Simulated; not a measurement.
A set of 12 reactions (hydrolysis), with CCSD(T)/CBS values in kJ/mol:

```csv
reaction,ΔE
`C[O][GaH2]` + H₂O → `[OH][GaH2]` + CH₃OH,0.5
`C[Se]CC=S` + H₂O → `C[Se]CO` + `C=S`,82.4
`CCC(=O)N(C)C` + H₂O → `CCC(=O)O` + `CNC`,16.2
`C[Se]CC=S` + H₂O → `OCC=S` + `C[SeH]`,58.3
`N[SiH](Cl)CCl` + H₂O → `N[SiH](O)Cl` + `CCl`,-108.4
`BC[SiH2]F` + H₂O → `BC[SiH2]O` + H–F,45.1
`C[CH2][AlH][CH3]` + H₂O → `[CH3][AlH][OH]` + `CC`,-158.8
`CC1=CN1` + H₂O → `OC1=CN1` + CH₄,45.6
`C=C(F)C=C(F)F` + H₂O → `C=C(O)F` + `C=C(F)F`,29.2
`O[SiH2]C[Si](O)(O)O` + H₂O → `OC[Si](O)(O)O` + `O[SiH3]`,149.5
`[SiH3][SiH2][CH2][GaH2]` + H₂O → `O[CH2][GaH2]` + `[SiH3][SiH3]`,135.9
`[NH2][Al]([NH2])[Br]` + H₂O → `[NH2][Al]([NH2])[OH]` + HBr,39.7
```

Program: an electronic-structure code. Geometries: PBE0-D4/def2-TZVP. ΔE: electronic, gas phase. CCSD(T)/CBS adds triple-zeta CCSD(T) − MP2 to the extrapolated MP2 energy (def2 sets, frozen cores). This one scheme is used for every species. Functionals use def2-TZVPP. B3LYP here is the variant with VWN-RPA as its local correlation; programs differ in this. For Br, Ga, Se outer-core shells are correlated without core-valence functions, which leaves a few kJ/mol of doubt a bond. Scalar relativity is left out up to krypton. Each species was taken in one conformer, which may not be the lowest.

Task: Give the mean, mean absolute and largest difference (level minus CCSD(T)/CBS, kJ/mol) for: PBE-D4, PBE0-D4, B3LYP-D4, ωB97M-V, B2PLYP, r2SCAN, PBE0, B3LYP, CCSD/def2-TZVPP, CCSD(T)/def2-TZVPP, HF/def2-QZVPP, MP2/def2-QZVPP, HF/CBS(def2), CCSD/CBS(def2). (Estimate.)

Result: Computed: 
```
             level   mean  mean absolute  largest
            PBE-D4   -4.3            6.5    -20.0
           PBE0-D4   -3.4            5.5    -14.0
          B3LYP-D4   -7.1            7.3    -16.3
           ωB97M-V   -7.1            7.2    -15.1
            B2PLYP   -9.5            9.8    -14.9
            r2SCAN   -7.7            8.0    -20.7
              PBE0   -7.8            8.4    -19.7
             B3LYP  -14.8           15.4    -25.5
   CCSD/def2-TZVPP   -6.4            6.4    -10.6
CCSD(T)/def2-TZVPP   -4.2            4.2     -6.5
     HF/def2-QZVPP  -19.0           20.4    -32.9
    MP2/def2-QZVPP    3.9            5.0     12.3
      HF/CBS(def2)  -18.9           20.4    -32.8
    CCSD/CBS(def2)   -2.2            2.7     -4.7
```

The largest T1 diagnostic in the set is 0.016, for `C=S` (customary mark 0.02).

CCSD(T)/CBS is a level of theory with its own doubt, and the functionals carry their triple-zeta basis error, so these figures describe this set and don't rank the functionals.

Wall times of runs on species here (2 to 18 atoms): PBE-D4/def2-TZVPP single point (36 runs), 0.2 to 11 s each on 2 to 4 threads, plus one NVIDIA H100 GPU for 2 of the runs; B97M-V/def2-TZVPP single point (31 runs), 0.45 to 20 s each on 2 to 4 threads, plus one NVIDIA H100 GPU for one of the runs; MP2/def2-QZVPP single point (26 runs), 4.3 to 48 s each on 2 to 4 threads, plus one NVIDIA H100 GPU for 2 of the runs; PBE0-D4/def2-TZVP vibrational analysis (30 runs), 0.8 s to 4.6 min each on 2 to 4 threads. They ran on various AMD EPYC, Arm Neoverse and Intel Xeon processors (where recorded). Some hosts and some GPUs were shared, so the times are rough. The program was a development build.
